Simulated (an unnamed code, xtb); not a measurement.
PBE against PBE0 for Cl4HSi2 (SMILES Cl[Si](Cl)[SiH](Cl)Cl), multiplicity 2. Each level is taken at its own relaxed geometries (xtb for GFN2-xTB; the unnamed code for the rest; where no basis is named, def2-TZVP; DFT functionals carry a dispersion term only where D3 is named).

The structure compared is the lowest at PBE0 among those that both levels reach and that pass the checks made (modes over 15 cm⁻¹, clear bonding, no singlet with degenerate open orbitals and, where defined, T1 under 0.022 for singlets or 0.03 for open shells and <S²> within 0.1 of the pure value). Its geometry at PBE0:

```xyz
7

Cl     1.9718    -1.9187    -0.4554
Si     1.3480    -0.1882     0.4602
Cl     2.3889     1.3989    -0.3268
Si    -0.9449     0.1185     0.0112
Cl    -1.9461    -1.4764     0.8041
Cl    -1.5254     1.8482     0.9311
H     -1.2923     0.2176    -1.4245
```
Charge 0, spin multiplicity 2.

```tsv
quantity	GFN2-xTB	PBE	PBE0	PBE − PBE0
mean Cl–Si bond (Å)	2.030	2.068	2.049	+0.019
mean Si–H bond (Å)	1.467	1.492	1.480	+0.012
mean Si–Si bond (Å)	2.313	2.377	2.357	+0.020
highest mode (cm⁻¹)	2160	2163	2242	-80
harmonic zero-point energy (kcal/mol)	9.26	9.88	10.34	-0.46
```

The ab initio and DFT runs are unrestricted. Only some starts were tried; other isomers or loose complexes may lie lower. Modes are matched by rank, not by symmetry. 

PBE0 is itself an approximate functional, so these are differences between two approximations. Differences are taken before rounding.
Like structures have the same bonds, angles within 12° and torsions within 30°; open shells and d-metal species must also agree within 0.045 Å and 12 % in the top mode, and such a diatomic may not be both longer by over 0.015 Å and stiffer by over 3 % at one level, to screen out the grossest mismatches of electronic state.
GFN2-xTB: This xTB method has no spin polarisation; the multiplicity only sets the occupations.
Bonds are judged by distance (1.2 times the sum of covalent radii, 1.32 for bridging hydrogen, 1.5 where pieces are held stiffly; atoms across a flat four-ring of two O, N, S or halogen bridges, and doubly bridged s-block atoms, are not joined).
